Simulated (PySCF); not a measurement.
Ranking problems on computed properties.

Species are written as SMILES; each is one conformer at its optimised geometry, gas phase, non-relativistic unless stated. Electronic properties by PySCF.

The conformers computed, where there is a choice (atom-mapped SMILES and torsion angles):
- `[CH2:1]=[N:2][C:3](=[O:4])/[CH:5]=[CH:6]\[SiH:7]([CH3:8])[CH3:9]`: C1–N2–C3–O4 86°, N2–C3–C5–C6 -177°, C5–C6–Si7–C8 -172°
- `[CH3:1][CH2:2][n:3]1[n:4][c:5]([F:6])[cH:7][c:8]1[C:9]([F:10])([F:11])[F:12]`: C1–C2–N3–N4 -86°, C7–C8–C9–F10 0°
- `[CH3:1][C:2]([CH3:3])([CH3:4])[c:5]1[cH:6][c+:7]1[F:8]`: C1–C2–C5–C6 29°
- `[CH2:1]=[CH:2][C@@H:3]([CH3:4])[C@H:5]([C:6]#[N:7])[O:8][SiH3:9]`: C1–C2–C3–C4 123°, C2–C3–C5–C6 -178°, C3–C5–O8–Si9 -125°
- `[CH3:1][c:2]1[cH:3][o:4][c:5]([CH2:6][CH2:7][SiH3:8])[n:9]1`: O4–C5–C6–C7 -74°, C5–C6–C7–Si8 57°
- `[CH3:1][O:2][c:3]1[o:4][c:5]([C:6]#[N:7])[cH:8][n+:9]1[CH3:10]`: C1–O2–C3–O4 0°
- `[CH3:1][O:2][C@@H:3]1[C@@H:4]([SiH3:5])[C@@H:6]1[CH2:7][C:8]#[N:9]`: C1–O2–C3–C4 164°, C4–C6–C7–C8 -160°

The conformers of `COC[SiH2]CC(=O)OC` aren't listed.

Task: Rank by smallest rotational constant, highest first (GFN2-xTB).
A. `CC(C)(C)c1c[c+]1F`
B. `C=C[C@@H](C)[C@H](C#N)O[SiH3]`
C. `C=NC(=O)/C=C\[SiH](C)C`
D. `CCn1nc(F)cc1C(F)(F)F`

Result: A (1.221 GHz), B (0.708 GHz), C (0.646 GHz), D (0.544 GHz).

Task: Rank by HOMO–LUMO gap, highest first (PBE0/pcSseg-1 at GFN2-xTB geometries).
A. `COC1=[N+](C)C=C(C#N)O1`
B. `[SiH3][C@@H]1[C@H]([C@H]1CC#N)OC`
C. `Cc1coc(CC[SiH3])n1`
D. `COC(=O)C[SiH2]COC`

Result: B (8.03 eV), D (7.22 eV), C (6.70 eV), A (6.21 eV).

Task: Rank by dipole moment, lowest first (PBE0/pcSseg-1 at GFN2-xTB geometries).
A. `CO[C@@H]1[C@@H]([SiH3])[C@@H]1CC#N`
B. `FC(c1n(CC)nc(c1)F)(F)F`
C. `C=C[C@@H](C)[C@H](C#N)O[SiH3]`
D. `o1c(CC[SiH3])nc(c1)C`
E. `C=NC(=O)/C=C\[SiH](C)C`

Result: D (0.71 D), B (1.70 D), A (2.78 D), E (3.65 D), C (3.91 D).

Task: Rank by HOMO energy, highest first (PBE0/pcSseg-1 at GFN2-xTB geometries).
A. `CC(C)(C)c1c[c+]1F`
B. `COC[SiH2]CC(=O)OC`
C. `COc1oc(C#N)c[n+]1C`
D. `CCN1N=C(F)C=C1C(F)(F)F`

Result: B (-7.08 eV), D (-7.65 eV), C (-12.37 eV), A (-14.08 eV).

Task: Give the two extremes of that set in hartree.

Result: `CC(C)(C)c1c[c+]1F`: -0.518 Eh; `COC[SiH2]CC(=O)OC`: -0.260 Eh.

Run times: 8 timed runs behind this (PBE0/pcSseg-1 NMR shielding; inputs of 17 to 21 atoms) took 32 s to 2.2 min of wall time each (median 43 s), on one thread of various Arm Neoverse and Intel Xeon processors (where recorded). Some hosts were shared with other jobs.
